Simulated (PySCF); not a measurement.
# Vertical ionisation from total energies

System: AlI3, singlet, geometry from GFN2-xTB (such geometries of metal compounds can be far from the true shape) (core potentials on I). Level: PySCF with DF-PBE/def2-SVP. Sums are taken with unrounded values, so a last digit can differ.

Total energies at one geometry, open shells unrestricted:

| state | E (Eh) |
|---|---|
| charge +0, multiplicity 1 | -1135.45940 |
| charge +1, multiplicity 2 | -1135.13007 |

The neutral's highest filled level lies at -6.58 eV.

**Question.** Work out the vertical ionisation energy and compare with the orbital energy.

**Answer.** IP = E(+1) - E(0) = 0.32932 Eh × 27.2114 eV/Eh = 8.96 eV. The orbital estimate -ε(HOMO) = 6.58 eV lies 2.38 eV below this method's own energy difference; for the exact functional the two agree, and approximate functionals with little or no exact exchange put the level too high. All are values of this method in this basis, for the states on which the SCF converged; none is measured.
